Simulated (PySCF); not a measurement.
C₃H₆FNSi, SMILES F[C@@H]1CN=C[SiH2]1. Heavy atoms are numbered as in [F:1][C@@H:2]1[CH2:3][N:4]=[CH:5][SiH2:6]1. Hydrogens are named by the atom that carries them.

Geometry: TPSSh-D3(BJ)/def2-SVP. The structure was generated by enumeration; whether it is a known compound was not checked. Other conformers were not sampled.

Method: PySCF with PBE/def2-TZVP.

ESP charges are fitted to the potential on shells at 1.4 to 2.0 van der Waals radii. Atomic charges (e), one atom of each kind:

| atom | ESP fit | IAO | Mulliken | meta-Löwdin |
|---|---|---|---|---|
| F1 | -0.22 | -0.32 | -0.21 | -0.31 |
| C2 (CH) | 0.15 | -0.10 | 0.02 | -0.04 |
| C3 (CH2) | -0.04 | -0.19 | -0.11 | -0.14 |
| N4 | -0.45 | -0.22 | -0.13 | -0.20 |
| C5 (CH) | 0.20 | -0.25 | -0.15 | -0.20 |
| Si6 (SiH2) | 0.16 | 0.63 | 0.15 | 0.49 |
| H on C2 | 0.04 | 0.15 | 0.09 | 0.12 |
| H on C3 | 0.10 | 0.16 | 0.11 | 0.13 |
| H on C5 | 0.05 | 0.16 | 0.12 | 0.13 |
| H on Si6 | -0.04 | -0.09 | 0.00 | -0.06 |

Computed Mayer and Wiberg (Löwdin basis) orders of the bonds:
| bond | Mayer | Wiberg |
|---|---|---|
| F1–C2 | 0.99 | 1.59 |
| C2–C3 | 0.98 | 1.21 |
| C3–N4 | 1.02 | 1.33 |
| N4–C5 | 1.93 | 2.28 |
| C2–Si6 | 0.98 | 1.04 |
| C5–Si6 | 0.97 | 1.09 |
